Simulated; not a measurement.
Fractional charge and spin in the 6s shell of einsteinium: the spin-up occupation runs from 0 to 1 and the spin-down occupation from 0 to 1; the fullest corner is Es3+, [Xe] 4f14 5d10 5f(up 5, down 5) 6p6 6s(up 1, down 1). Calculated with a radial shooting solver on a logarithmic mesh with Libxc functionals: scalar-relativistic Kohn-Sham, PBE, spin-polarised, spherical densities, point nucleus. Energy (eV) minus the two flat planes that join the four corners (they meet along the diagonal where the two added fractions sum to one electron); zero is where a piecewise linear energy would lie.

down \ up       0     0.5       1
0           0.000  -1.927   0.000
0.5        -1.927   0.209  -1.844
1           0.000  -1.844   0.000

Corners above the fullest one (they belong to Es4+ and the next ion): (up 1, down 0) 94.385 eV, (up 0, down 1) 94.385 eV, (up 0, down 0) 204.70 eV. With half an added electron in each spin the energy lies 0.209 eV from the planes, and with half an added electron in spin up alone -1.927 eV. The planes are only a guide here: the flat-plane condition holds for ground states with one frontier orbital, while this shell lies below other occupied shells, so the corners above the fullest one are inner-hole states and not the ground states of those ions.

Cost: 6 timed runs behind this took 0.48 to 0.5 s of wall time each (median 0.49 s), on one thread (processor not recorded).
